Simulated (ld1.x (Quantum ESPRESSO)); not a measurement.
# Building the ultrasoft potential for calcium (Ca) (PBE, scalar-relativistic).

Ca, ultrasoft, made with ld1.x (Quantum ESPRESSO) 7.5 (PBE, scalar-relativistic). Core [Ne], reference 3s2 3p6 3d0 4s0 4p0 (charge +2). Waves: 3s (bound): rcut 1.80, rcutus 2.20 bohr; 4s (bound, empty): rcut 1.80, rcutus 2.20 bohr; 3p (bound): rcut 0.40, rcutus 0.45 bohr; 4p (bound, empty): rcut 0.40, rcutus 0.45 bohr; 3d (bound, empty): rcut 2.05, rcutus 2.25 bohr; 3d channel at 1.2 Ry: rcut 2.05, rcutus 2.25 bohr. Local part: all-electron potential smoothed inside 0.50 bohr (lloc = -1). Core correction: none. Augmentation charge: built from norm-conserving waves at rcut, not smoothed further.

(1) Does the generator finish with these settings?

Answers

(1) No. ld1.x (Quantum ESPRESSO) 7.5 stopped with "run_pseudo: Errors in PS-KS equation": the pseudo-atom solver did not find the valence states with the expected number of nodes, which is the usual sign of a ghost state. The 3p radius of 0.40 bohr lies inside the outermost node of the all-electron wave at 0.42 bohr. Before that it printed "Warning: n=2, l=1 expected 0 nodes, found 1".

Timing: the run behind this lasted 2.5 s of wall time on one thread (processor not recorded).
